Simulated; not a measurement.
Species: the flerovium ion Fl26+. Configuration: [Xe] 4f14 5d10 5f(5/2: 6, 7/2: 3) 6s1 (not the ground configuration).

All-electron calculation, Dirac Kohn-Sham, relativistic LDA (MacDonald-Vosko exchange, VWN5 correlation), spin-unpolarised, spherical densities, finite nucleus; Fermi nuclear charge, rms radius 6.1 fm (estimated from 0.836 A^(1/3) + 0.57 fm). Program: a radial shooting solver on a logarithmic mesh with Libxc functionals.

Energy parts (eV):
part                       energy
total                 -1341414.22
kinetic                1943981.41
electron-nucleus      -3688279.43
Hartree                 416872.13
exchange-correlation    -13988.32

Orbitals (lengths in bohr, moments of r in powers of bohr):
orbital  occ.  eigenvalue (eV)      <r^2>
1s1/2       2        -199709.3  0.0001339
2s1/2       2        -41464.11   0.001893
2p1/2       2        -40492.90   0.001206
2p3/2       4        -28727.01   0.002351
3s1/2       2        -11640.98    0.01255
3p1/2       2        -11153.72    0.01089
3p3/2       4        -8293.252    0.01683
3d3/2       4        -7521.409    0.01227
3d5/2       6        -7039.661    0.01376
4s1/2       2        -3806.542    0.05620
4p1/2       2        -3564.302    0.05422
4p3/2       4        -2739.934    0.07784
4d3/2       4        -2361.530    0.07336
4d5/2       6        -2229.603    0.07996
4f5/2       6        -1731.761    0.06759
4f7/2       8        -1692.338    0.07044
5s1/2       2        -1454.466     0.2111
5p1/2       2        -1343.488     0.2168
5p3/2       4        -1093.741     0.3006
5d3/2       4        -929.0326     0.3257
5d5/2       6        -891.8956     0.3510
5f5/2       6        -690.1787     0.4051
5f7/2       3        -680.7793     0.4180
6s1/2       1        -709.1676     0.6960

The highest occupied level is 5f7/2 at -680.78 eV. The electron density at the nucleus is 4.094e+07 e/bohr^3. The density falls to 0.001 e/bohr^3 at r = 1.60 bohr. Summed over all electrons, <r^2> = 12.38 bohr^2, which gives a Langevin (diamagnetic) susceptibility term of -9.81 x 10^-6 cm^3/mol.

Run time: the run behind this took 0.17 s of wall time on one thread (processor not recorded).
